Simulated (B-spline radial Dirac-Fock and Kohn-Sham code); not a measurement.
Ionisation of each subshell: Am⁷³⁺

System: americium as Am⁷³⁺ in the configuration 1s2 2s2 2p6 3s2 3p6 3d4; nuclear rms radius 5.9048 fm (A = 243).

Input of the calculation (task.json; shells as n, l, electrons):

```json
{"items": [{
  "Z": 95,
  "q": 73,
  "cfg": [[1, 0, 2], [2, 0, 2], [2, 1, 6], [3, 0, 2], [3, 1, 6], [3, 2, 4]],
  "A": 243,
  "rrms": 5.9048,
  "do": ["binding"]
}]}
```

Launch: `python xray_run.py task.json out`

These are calculated numbers from a radial finite-basis atomic code; the model is ΔSCF Dirac-Fock with Breit, self-energy and vacuum polarisation, finite nucleus, configuration average. The model has no electron correlation. Energies are counted from the vacuum level.

All terms are in eV, carry their sign (relaxation lowers the binding energy) and add up to the binding energy; ⟨r⟩ is the mean radius of the orbital in the initial state.

```tsv
subshell	−ε (Koopmans)	relaxation	Breit	self-energy	vacuum polarisation	binding energy	⟨r⟩ (bohr)
K (1s)	131799.7	-49.25	-537.03	-390.06	102.02	130925.3	0.013
L1 (2s)	29718.1	-13.94	-68.47	-66.22	16.75	29586.2	0.053
L2 (2p1/2)	28906.9	-18.18	-111.02	-7.27	2.27	28772.7	0.043
L3 (2p3/2)	24354.0	-13.59	-56.87	-6.56	-0.42	24276.5	0.054
M1 (3s)	11335.2	-1.98	-16.29	-17.12	4.32	11304.2	0.135
M2 (3p1/2)	10993.5	-2.55	-26.38	-2.56	0.69	10962.7	0.126
M3 (3p3/2)	9818.6	-1.80	-13.35	-2.19	-0.11	9801.1	0.142
M4,5 (3d)	9248.2	-2.47	-8.69	0.32	-0.12	9237.3	0.126
```

For the deepest level, K (1s), the Breit terms make up -0.410 % of the binding energy, QED -0.220 % and orbital relaxation -0.038 %.

Spin-orbit splittings: 2p 4496.2 eV, 3p 1161.6 eV.

Going to the tabulated ground configuration of the next ion removes an electron from M4,5 (3d), computed at 9237.3 eV. NIST lists 9380 ± 90 eV as the ionisation energy of this species (theoretical), +142.74 eV from the computed value. Where a p, d or f shell is open in either ion the computed value averages over both j values and all terms, while the table refers to the lowest levels; that difference holds spin-orbit splitting (largest in heavy or highly charged ions), term energies where several electrons share open shells, and correlation, and it can reach 10 % or more.
